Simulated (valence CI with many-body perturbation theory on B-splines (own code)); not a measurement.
## Level structure of No⁸⁸⁺

Computed by relativistic CI+MBPT: four valence electrons over a frozen Dirac-Fock core [Ne], radial functions for each j: 9 s, 9 p, 8 d, 6 f, 3 g, 1 h, with the one-electron correlation potential Σ1 (screened to all orders), the two-electron term Σ2, the three-electron term Σ3, Breit, model QED; selected single and double excitations, second order for the rest, scaled by the run's own slope (own B-spline code, finite nucleus).

The last digits are not significant, and no measured levels were compared; by estimate large intervals hold to a few tenths of a per cent, small ones and those within an open d or f shell to about a per cent.

Levels 1 to 45 of 46, with energies above the lowest level, (3s^2 3p1/2^2) J=0. "Leading %" is the weight of the configuration and term that name the level; weights of strongly mixed levels are sums over their largest components and can fall short, so below about 35 % the name and the second component can differ from the true leading terms, or belong to a minority configuration. In the jj column 3d3/2^4 stands for four electrons in 3d with j = 3/2. Lifetimes count E1, E2, E3, M1 and M2 decay at the calculated energies, and are blank where another channel may lead or the interval is too uncertain; long ones can be off by a factor of two.

```tsv
No.	Configuration	Term	J	E (× 10³ cm⁻¹)	Leading %	Second component	Leading jj	Lifetime
1	3s²3p²	³P	0	0.00	67	33 % 3s²3p² ¹S	3s^2 3p1/2^2 (100 %)	
2	3s²3p²	³P	1	14276	100		3s^2 3p1/2 3p3/2 (100 %)	32.0 ps
3	3s²3p²	¹D	2	14375	66	34 % 3s²3p² ³P	3s^2 3p1/2 3p3/2 (100 %)	384 ps
4	3s3p³	³P°	2	16640	48	23 % 3s3p³ ⁵S°	3s 3p1/2^2 3p3/2 (97 %)	13.9 ps
5	3s3p³	¹P°	1	16897	22	21 % 3s3p³ ³D°	3s 3p1/2^2 3p3/2 (69 %)	128 fs
6	3s²3p3d	³F°	2	16946	73	19 % 3s²3p3d ¹D°	3s^2 3p1/2 3d3/2 (97 %)	36.0 ps
7	3s²3p3d	³D°	1	17601	35	22 % 3s²3p3d ¹P°	3s^2 3p1/2 3d3/2 (69 %)	9.08 fs
8	3s3p²3d	³D	1	19372	48	33 % 3s3p²3d ⁵F	3s 3p1/2^2 3d3/2 (100 %)	7.43 ps
9	3s3p²3d	³D	2	19469	30	15 % 3s3p²3d ³F	3s 3p1/2^2 3d3/2 (100 %)	7.23 ps
10	3s²3p3d	³P°	2	20065	47	35 % 3s²3p3d ³D°	3s^2 3p1/2 3d5/2 (99 %)	526 fs
11	3s²3p3d	³F°	3	20097	47	31 % 3s²3p3d ¹F°	3s^2 3p1/2 3d5/2 (100 %)	647 fs
12	3s3p²3d	³D	3	22436	39	16 % 3s3p²3d ⁵D	3s 3p1/2^2 3d5/2 (100 %)	628 fs
13	3s3p²3d	³D	2	22618	26	23 % 3s3p²3d ³F	3s 3p1/2^2 3d5/2 (100 %)	592 fs
14	3s²3p²	³P	2	28761	66	34 % 3s²3p² ¹D	3s^2 3p3/2^2 (99 %)	7.67 ps
15	3s²3p²	¹S	0	29007	66	32 % 3s²3p² ³P	3s^2 3p3/2^2 (99 %)	9.64 ps
16	3s3p³	³D°	2	30763	50	44 % 3s3p³ ⁵S°	3s 3p1/2 3p3/2^2 (94 %)	98.7 fs
17	3s3p³	³D°	3	31007	95		3s 3p1/2 3p3/2^2 (95 %)	144 fs
18	3s3p³	³P°	0	31094	76	23 % 3s²3p3d ³P°	3s 3p1/2 3p3/2^2 (76 %)	103 fs
19	3s3p³	¹D°	2	31239	44	21 % 3s²3p3d ³D°	3s 3p1/2 3p3/2^2 (58 %)	48.4 fs
20	3s3p³	³P°	1	31282	22	20 % 3s²3p3d ³P°	3s 3p1/2 3p3/2^2 (66 %)	71.7 fs
21	3s3p³	³P°	1	31477	35	26 % 3s3p³ ³S°	3s 3p1/2 3p3/2^2 (99 %)	14.1 fs
22	3s²3p3d	³F°	3	31695	49	38 % 3s²3p3d ¹F°	3s^2 3p3/2 3d3/2 (95 %)	21.4 fs
23	3s²3p3d	³P°	0	31845	76	23 % 3s3p³ ³P°	3s^2 3p3/2 3d3/2 (76 %)	13.0 fs
24	3s²3p3d	³P°	1	31848	35	26 % 3s²3p3d ³D°	3s^2 3p3/2 3d3/2 (66 %)	9.89 fs
25	3s3p³	¹D°	2	31874	32	29 % 3s²3p3d ³D°	3s^2 3p3/2 3d3/2 (52 %)	8.19 fs
26	3s3p²3d	⁵F	2	33304	36	16 % 3s3p²3d ³F	3s 3p1/2 3p3/2 3d3/2 (89 %)	534 fs
27	3s3p²3d	⁵D	0	33361	77	14 % 3s3p²3d ³P	3s 3p1/2 3p3/2 3d3/2 (97 %)	2.52 ps
28	3s3p²3d	⁵D	1	33385	48	24 % 3s3p²3d ⁵F	3s 3p1/2 3p3/2 3d3/2 (100 %)	711 fs
29	3s3p²3d	⁵F	3	33457	39	36 % 3s3p²3d ³F	3s 3p1/2 3p3/2 3d3/2 (99 %)	619 fs
30	3s3p²3d	³G	4	33671	33	23 % 3s3p²3d ¹G	3s 3p1/2 3p3/2 3d3/2 (99 %)	5.74 ps
31	3p⁴	³P	2	33684	32	16 % 3p⁴ ¹D	3s 3p1/2 3p3/2 3d3/2 (49 %)	66.0 fs
32	3s3p²3d	³F	2	33815	48	12 % 3s²3d² ³F	3s 3p1/2 3p3/2 3d3/2 (82 %)	45.1 fs
33	3p⁴	¹S	0	33880	36	19 % 3p⁴ ³P	3p1/2^2 3p3/2^2 (55 %)	57.7 fs
34	3s3p²3d	³D	3	33944	27	22 % 3s3p²3d ¹F	3s 3p1/2 3p3/2 3d3/2 (99 %)	18.9 fs
35	3s3p²3d	³P	1	34009	24	17 % 3s3p²3d ⁵P	3s 3p1/2 3p3/2 3d3/2 (99 %)	17.9 fs
36	3s3p²3d	³G	3	34034	30	18 % 3s3p²3d ³F	3s 3p1/2 3p3/2 3d3/2 (99 %)	17.7 fs
37	3s3p²3d	³D	1	34050	44	15 % 3s3p²3d ⁵P	3s 3p1/2 3p3/2 3d3/2 (100 %)	16.4 fs
38	3s3p²3d	³D	2	34106	17	12 % 3p⁴ ³P	3s 3p1/2 3p3/2 3d3/2 (80 %)	11.9 fs
39	3s²3p3d	³F°	4	34272	99		3s^2 3p3/2 3d5/2 (99 %)	19.5 ps
40	3s²3d²	³F	2	34356	22	20 % 3s3p²3d ³F	3s 3p1/2 3p3/2 3d3/2 (50 %)	9.10 fs
41	3s²3p3d	¹D°	2	34406	44	43 % 3s²3p3d ³P°	3s^2 3p3/2 3d5/2 (99 %)	726 fs
42	3s3p²3d	³D	1	34415	36	27 % 3s3p²3d ¹P	3s 3p1/2 3p3/2 3d3/2 (99 %)	8.71 fs
43	3s²3d²	³P	0	34458	24	23 % 3p⁴ ¹S	3s^2 3d3/2^2 (38 %)	11.1 fs
44	3s²3p3d	³D°	3	34631	67	30 % 3s²3p3d ¹F°	3s^2 3p3/2 3d5/2 (98 %)	316 fs
45	3s²3p3d	¹P°	1	34773	61	28 % 3s²3p3d ³P°	3s^2 3p3/2 3d5/2 (99 %)	423 fs
```

The ionisation energy to 3s²3p ²P°1/2 of the next ion comes out as 14953 eV (NIST: 15000 ± 300 eV (theoretical)). All 46 levels together are meant to be complete up to 35031 × 10³ cm⁻¹.

Cost: the run behind this took 23 s on one thread of Intel Xeon 6975P-C (Granite Rapids). The host was shared with other jobs, which can slow a run.
